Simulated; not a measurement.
Species: the promethium ion Pm2+. Configuration: [Kr] 4d10 4f6 5s2 5p5 (not the ground configuration). Method: Dirac Kohn-Sham, SOGGA, spin-unpolarised, spherical densities, point nucleus; open shells fill j = l - 1/2 first; computed with a radial shooting solver on a logarithmic mesh with Libxc functionals.

Unscreened Slater integrals over Kohn-Sham orbitals (hartree). Large and small components are both included. Empty in this configuration: 5d3/2.

\begin{tabular}{lr}
integral & value \\ \hline
F0(4f5/2,4f5/2) & 0.86611 \\
F2(4f5/2,4f5/2) & 0.38807 \\
F4(4f5/2,4f5/2) & 0.23916 \\
F0(4f5/2,5p3/2) & 0.60478 \\
F2(4f5/2,5p3/2) & 0.22339 \\
G2(4f5/2,5p3/2) & 0.13748 \\
G4(4f5/2,5p3/2) & 0.10140 \\
F0(4f5/2,5p1/2) & 0.62996 \\
G2(4f5/2,5p1/2) & 0.15288 \\
F0(4f5/2,5s1/2) & 0.68560 \\
G3(4f5/2,5s1/2) & 0.15328 \\
F0(4f5/2,5d3/2) & 0.44082 \\
F2(4f5/2,5d3/2) & 0.12355 \\
G1(4f5/2,5d3/2) & 0.081787 \\
G3(4f5/2,5d3/2) & 0.058504 \\
F0(5p3/2,5p3/2) & 0.52216 \\
F2(5p3/2,5p3/2) & 0.28140 \\
F0(5p3/2,5p1/2) & 0.53571 \\
G2(5p3/2,5p1/2) & 0.28630 \\
F0(5p3/2,5s1/2) & 0.56346 \\
G1(5p3/2,5s1/2) & 0.37091 \\
F0(5p3/2,5d3/2) & 0.41011 \\
F2(5p3/2,5d3/2) & 0.19496 \\
G1(5p3/2,5d3/2) & 0.22732 \\
G3(5p3/2,5d3/2) & 0.13961 \\
F0(5p1/2,5p1/2) & 0.55072 \\
F0(5p1/2,5s1/2) & 0.58169 \\
G1(5p1/2,5s1/2) & 0.39722 \\
F0(5p1/2,5d3/2) & 0.41583 \\
G1(5p1/2,5d3/2) & 0.21334 \\
F0(5s1/2,5s1/2) & 0.61975 \\
F0(5s1/2,5d3/2) & 0.42715 \\
G2(5s1/2,5d3/2) & 0.13673 \\
F0(5d3/2,5d3/2) & 0.35098 \\
F2(5d3/2,5d3/2) & 0.18191 \\
\end{tabular}

Time and hardware: the calculation behind this needed 0.18 s of wall time on one thread (processor not recorded).
